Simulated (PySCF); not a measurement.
Isomers of C7H10N2Si.

All values: PBE0/pcSseg-1 (PySCF) at GFN2-xTB geometries, gas phase, one conformer each.

Question: Rank by the highest Hirshfeld charge on any atom, highest value first.
A. `[CH2:1]=[N:2][c:3]1[cH:4][cH:5][cH:6][cH:7][c:8]1[NH:9][SiH3:10]` with C1–N2–C3–C4 1°, C7–C8–N9–Si10 179°
B. `[CH2:1]=[CH:2][c:3]1[n:4][n:5][cH:6][c:7]([CH3:8])[c:9]1[SiH3:10]` with C1–C2–C3–N4 0°
C. `[CH3:1][C:2]#[C:3][CH2:4][SiH2:5]/[N:6]=[C:7](\[CH3:8])[C:9]#[N:10]` with C3–C4–Si5–N6 173°, C4–Si5–N6–C7 117°
D. `[H]/[N:1]=[CH:2]\[c:3]1[cH:4][cH:5][cH:6][c:7]([NH:8][SiH3:9])[cH:10]1` with N1–C2–C3–C4 -179°, C6–C7–N8–Si9 180°
E. `[CH:1]#[C:2][CH2:3][Si@@H:4]1[CH2:5][C@H:6]([C:7]#[N:8])[CH2:9][NH:10]1` with C2–C3–Si4–C5 176°, C3–Si4–C5–C6 -102°, Si4–C5–C6–C7 86°, C5–C6–C9–N10 42°, C6–C9–N10–Si4 -33°
F. `[H]/[N:1]=[CH:2]\[CH2:3][SiH2:4][c:5]1[cH:6][cH:7][cH:8][n:9][cH:10]1` with N1–C2–C3–Si4 -101°, C2–C3–Si4–C5 67°, C3–Si4–C5–C6 -62°

Answer: E (+0.408 e), C (+0.381 e), D (+0.362 e), F (+0.350 e), B (+0.312 e), A (+0.284 e).

Question: Rank by LUMO energy, highest first.
A. `[H]/[N:1]=[CH:2]\[c:3]1[cH:4][cH:5][cH:6][c:7]([NH:8][SiH3:9])[cH:10]1` with N1–C2–C3–C4 -179°, C6–C7–N8–Si9 180°
B. `[CH2:1]=[N:2][c:3]1[cH:4][cH:5][cH:6][cH:7][c:8]1[NH:9][SiH3:10]` with C1–N2–C3–C4 1°, C7–C8–N9–Si10 179°
C. `[CH2:1]=[CH:2][CH2:3][N:4]([SiH3:5])[C:6]1=[CH:7][C@H:8]1[C:9]#[N:10]` with C1–C2–C3–N4 -2°, C2–C3–N4–Si5 -91°, C3–N4–C6–C7 7°
D. `[H]/[N:1]=[CH:2]\[CH2:3][SiH2:4][c:5]1[cH:6][cH:7][cH:8][n:9][cH:10]1` with N1–C2–C3–Si4 -101°, C2–C3–Si4–C5 67°, C3–Si4–C5–C6 -62°
E. `[CH3:1][C:2]#[C:3][CH2:4][SiH2:5]/[N:6]=[C:7](\[CH3:8])[C:9]#[N:10]` with C3–C4–Si5–N6 173°, C4–Si5–N6–C7 117°
F. `[CH2:1]=[CH:2][c:3]1[n:4][n:5][cH:6][c:7]([CH3:8])[c:9]1[SiH3:10]` with C1–C2–C3–N4 0°

Answer: C (-0.08 eV), D (-1.13 eV), A (-1.37 eV), F (-1.62 eV), B (-1.84 eV), E (-2.15 eV).

Question: Rank by HOMO–LUMO gap, lowest first.
A. `[CH2:1]=[N:2][c:3]1[cH:4][cH:5][cH:6][cH:7][c:8]1[NH:9][SiH3:10]` with C1–N2–C3–C4 1°, C7–C8–N9–Si10 179°
B. `[CH2:1]=[CH:2][CH2:3][N:4]([SiH3:5])[C:6]1=[CH:7][C@H:8]1[C:9]#[N:10]` with C1–C2–C3–N4 -2°, C2–C3–N4–Si5 -91°, C3–N4–C6–C7 7°
C. `[CH:1]#[C:2][CH2:3][Si@@H:4]1[CH2:5][C@H:6]([C:7]#[N:8])[CH2:9][NH:10]1` with C2–C3–Si4–C5 176°, C3–Si4–C5–C6 -102°, Si4–C5–C6–C7 86°, C5–C6–C9–N10 42°, C6–C9–N10–Si4 -33°
D. `[CH2:1]=[CH:2][c:3]1[n:4][n:5][cH:6][c:7]([CH3:8])[c:9]1[SiH3:10]` with C1–C2–C3–N4 0°
E. `[H]/[N:1]=[CH:2]\[CH2:3][SiH2:4][c:5]1[cH:6][cH:7][cH:8][n:9][cH:10]1` with N1–C2–C3–Si4 -101°, C2–C3–Si4–C5 67°, C3–Si4–C5–C6 -62°
F. `[CH:1]#[C:2][CH2:3][NH:4][Si@H:5]1[CH2:6][C@H:7]([C:8]#[N:9])[CH2:10]1` with C2–C3–N4–Si5 157°, C3–N4–Si5–C6 -171°, N4–Si5–C6–C7 120°, Si5–C6–C7–C8 107°, C6–C7–C10–Si5 10°, N4–Si5–C10–C7 -117°

Answer: A (4.08 eV), D (4.86 eV), E (6.27 eV), B (6.60 eV), F (7.33 eV), C (7.48 eV).

All values together:

| SMILES | μ (D) | HOMO (eV) | LUMO (eV) | lowest IAO charge (e) | highest IAO charge (e) | lowest Hirshfeld charge (e) | highest Hirshfeld charge (e) |
| --- | --- | --- | --- | --- | --- | --- | --- |
| C#CCN[Si@H]1C[C@H](C#N)C1 | 4.92 | -7.33 | 0.00 | -0.667 (N) | +1.022 (Si) | -0.240 (N) | +0.407 (Si) |
| CC#CC[SiH2]/N=C(\C)C#N | 4.19 | -7.09 | -2.15 | -0.551 (C) | +0.908 (Si) | -0.216 (N) | +0.381 (Si) |
| [H]/N=C\c1cccc(N[SiH3])c1 | 4.04 | -6.35 | -1.37 | -0.611 (N) | +0.743 (Si) | -0.234 (N) | +0.362 (Si) |
| [H]/N=C\C[SiH2]c1cccnc1 | 1.40 | -7.40 | -1.13 | -0.574 (C) | +0.763 (Si) | -0.240 (N) | +0.350 (Si) |
| C=Nc1ccccc1N[SiH3] | 2.41 | -5.92 | -1.84 | -0.582 (N) | +0.746 (Si) | -0.199 (N) | +0.284 (Si) |
| C=CCN([SiH3])C1=C[C@H]1C#N | 5.47 | -6.68 | -0.08 | -0.429 (N) | +0.753 (Si) | -0.245 (N) | +0.374 (Si) |
| C#CC[Si@@H]1C[C@H](C#N)CN1 | 4.07 | -6.99 | 0.49 | -0.684 (N) | +1.046 (Si) | -0.242 (N) | +0.408 (Si) |
| C=Cc1nncc(C)c1[SiH3] | 3.77 | -6.48 | -1.62 | -0.429 (C) | +0.573 (Si) | -0.113 (C) | +0.312 (Si) |

Conformers: `[CH:1]#[C:2][CH2:3][NH:4][Si@H:5]1[CH2:6][C@H:7]([C:8]#[N:9])[CH2:10]1` with C2–C3–N4–Si5 157°, C3–N4–Si5–C6 -171°, N4–Si5–C6–C7 120°, Si5–C6–C7–C8 107°, C6–C7–C10–Si5 10°, N4–Si5–C10–C7 -117°; `[CH3:1][C:2]#[C:3][CH2:4][SiH2:5]/[N:6]=[C:7](\[CH3:8])[C:9]#[N:10]` with C3–C4–Si5–N6 173°, C4–Si5–N6–C7 117°; `[H]/[N:1]=[CH:2]\[c:3]1[cH:4][cH:5][cH:6][c:7]([NH:8][SiH3:9])[cH:10]1` with N1–C2–C3–C4 -179°, C6–C7–N8–Si9 180°; `[H]/[N:1]=[CH:2]\[CH2:3][SiH2:4][c:5]1[cH:6][cH:7][cH:8][n:9][cH:10]1` with N1–C2–C3–Si4 -101°, C2–C3–Si4–C5 67°, C3–Si4–C5–C6 -62°; `[CH2:1]=[N:2][c:3]1[cH:4][cH:5][cH:6][cH:7][c:8]1[NH:9][SiH3:10]` with C1–N2–C3–C4 1°, C7–C8–N9–Si10 179°; `[CH2:1]=[CH:2][CH2:3][N:4]([SiH3:5])[C:6]1=[CH:7][C@H:8]1[C:9]#[N:10]` with C1–C2–C3–N4 -2°, C2–C3–N4–Si5 -91°, C3–N4–C6–C7 7°; `[CH:1]#[C:2][CH2:3][Si@@H:4]1[CH2:5][C@H:6]([C:7]#[N:8])[CH2:9][NH:10]1` with C2–C3–Si4–C5 176°, C3–Si4–C5–C6 -102°, Si4–C5–C6–C7 86°, C5–C6–C9–N10 42°, C6–C9–N10–Si4 -33°; `[CH2:1]=[CH:2][c:3]1[n:4][n:5][cH:6][c:7]([CH3:8])[c:9]1[SiH3:10]` with C1–C2–C3–N4 0°.

Timing: 8 timed runs behind this (PBE0/pcSseg-1 NMR shielding; inputs of 20 atoms) took 42 s to 3.1 min of wall time each (median 72 s), on one thread of various Arm Neoverse and Intel Xeon processors (where recorded). Some hosts were shared with other jobs.
